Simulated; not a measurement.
Reactions of H8OSi2Sn (`O[SiH2][SiH2][SnH3]`).

Gas-phase electronic energies from the program, PBE0-D4/def2-TZVP geometries. CBS: MP2 limit from def2 TZ/QZ plus the TZ coupled-cluster correction, frozen cores. This one scheme is used for every species. Functionals use def2-TZVPP. def2 core potentials past Kr. For Sn outer-core shells are correlated without core-valence functions, which leaves a few kJ/mol of doubt a bond. Each species was taken in one conformer, which may not be the lowest.

| reaction | CCSD(T)/CBS(def2) (kJ/mol) |
| --- | --- |
| `O[SiH2][SiH2][SnH3]` + `CO[SiH2]S` → `CO[SiH2]S[SiH2]O` + `[SiH3][SnH3]` | -88 |
| `O[SiH2][SiH2][SnH3]` + `CC(O)=S` → `CC(=S)O[SiH2]O` + `[SiH3][SnH3]` | -75 |
| `O[SiH2][SiH2][SnH3]` + `O[SiH3]` → `[SiH3][O][SnH3]` + `O[SiH2][SiH3]` | 3 |
| `O[SiH2][SiH2][SnH3]` + `FC[SiH3]` → `FC[SiH2][SnH3]` + `O[SiH2][SiH3]` | 11 |
| `O[SiH2][SiH2][SnH3]` + BH₃ → `B[SiH2]O` + `[SiH3][SnH3]` | ? |
| `O[SiH2][SiH2][SnH3]` + `[CH3][AlH][OH]` → `[CH3][AlH][O][SiH2]O` + `[SiH3][SnH3]` | -132 |
| `O[SiH2][SiH2][SnH3]` + `F[Si](S)(Cl)Cl` → `O[SiH2]S[Si](F)(Cl)Cl` + `[SiH3][SnH3]` | -77 |
| `O[SiH2][SiH2][SnH3]` + `BC` → `B[CH2][SnH3]` + `O[SiH2][SiH3]` | ? |
| `O[SiH2][SiH2][SnH3]` + H–F → `O[SiH2][SiH2]F` + `[SnH4]` | -74 |
| `O[SiH2][SiH2][SnH3]` + `CC` → `C[CH2][SnH3]` + `O[SiH2][SiH3]` | ? |

Fill in the missing values. (An estimate is asked.)

The calculation gave: `O[SiH2][SiH2][SnH3]` + BH₃ → `B[SiH2]O` + `[SiH3][SnH3]`: +26.0 kJ/mol; `O[SiH2][SiH2][SnH3]` + `BC` → `B[CH2][SnH3]` + `O[SiH2][SiH3]`: +22.6 kJ/mol; `O[SiH2][SiH2][SnH3]` + `CC` → `C[CH2][SnH3]` + `O[SiH2][SiH3]`: +63.6 kJ/mol.

Largest T1 diagnostic: 0.017, for `CC(O)=S`.

Wall times of runs on species here (2 to 14 atoms): PBE0-D4/def2-TZVPP single point (24 runs), 0.15 to 10 s each on 2 to 4 threads, plus one NVIDIA H100 GPU for 3 of the runs; PBE0-D4/def2-TZVP vibrational analysis (18 runs), 1.2 s to 2.5 min each on 2 to 4 threads, plus one NVIDIA H100 GPU for one of the runs. They ran on various AMD EPYC, Arm Neoverse and Intel Xeon processors (where recorded). Some hosts and some GPUs were shared, and the program was a development build.
